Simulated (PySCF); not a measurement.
PySCF input:

```python
from pyscf import gto, scf, dft

mol = gto.M(
    atom='''
    Ga   -0.00000000   -0.00000000   -0.77799776
    Cl    0.00000000    0.00000000    1.41870179
    ''',
    basis='def2-tzvpd',
    charge=0,
    spin=2,
    symmetry='C2v',
    verbose=4,
)

mf = dft.UKS(mol, xc='m06l').density_fit(auxbasis='def2-universal-jkfit')
mf.grids.level = 4
mf.conv_tol = 1e-9
mf.max_cycle = 100
mf.max_memory = 1500
mf.kernel()
if not mf.converged:
    mf = mf.newton()
    mf.kernel(mf.make_rdm1())
mf.analyze()
```

What final total energy does it print?

-2384.93201 Eh (M06-L/def2-TZVPD).

This is an excited triplet: at this geometry the singlet lies 3.36 eV lower at CCSD(T)/CBS(def2-TZVPPD,def2-QZVPPD).
